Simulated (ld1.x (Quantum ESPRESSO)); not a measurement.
## Configuration tests for lead (Pb) (TM)

```json
{
 "Element": "lead",
 "Generator": "ld1.x (Quantum ESPRESSO) 7.5",
 "Type": "norm-conserving Troullier–Martins (Kleinman–Bylander form)",
 "Functional": "PBE",
 "Relativity": "scalar-relativistic",
 "Frozen core": "[Xe] 4f14 5d10",
 "Valence charge": "4",
 "Reference configuration": "6s2 6p2",
 "Partial waves": "6s (bound): rc 1.80 bohr; 6p (bound): rc 2.75 bohr; 6d channel at -0.1 Ry: rc 2.55 bohr",
 "Local potential": "the d channel",
 "Core correction": "a·sin(br)/r model core, default radius (core density twice the valence density)"
}
```

Energies are relative to the spin-unpolarised reference configuration 6s2 6p2; without spin polarisation the order of configurations can differ from experiment. Not all tests gave a result: 2 of 7 tests not solved or not reliable. Left out of the table: 6s2 6p0 (solver errors, printed error -20.8 eV); 6s1 6p0 (solver errors, printed error -3.1 eV).

| valence configuration | charge | ΔE all-electron (eV) | error AE − PS (meV) |
| --- | --- | --- | --- |
| 6s2 6p1 | +1 | 6.575 | -19 |
| 6s2 6p1.5 | +0.5 | 2.492 | -3.9 |
| 6s0 6p4 | 0 | 17.835 | -170 |
| 6s1 6p3 | 0 | 8.736 | -40 |
| 6s2 6p2.3 | -0.3 | -0.799 | -0.2 |

Levels in the configuration 6s2 6p1.5:

| level | all-electron (eV) | pseudo (eV) |
| --- | --- | --- |
| 6s | -15.473 | -15.500 |
| 6p | -6.530 | -6.543 |

Note: ghost states, extra bound levels that the all-electron valence spectrum of the same l lacks: s at -284.6 eV, p at -131.2 eV. A true bound ghost makes a file unfit for plane-wave use.

The calculation behind this took 1.7 s of wall time on one thread (processor not recorded).
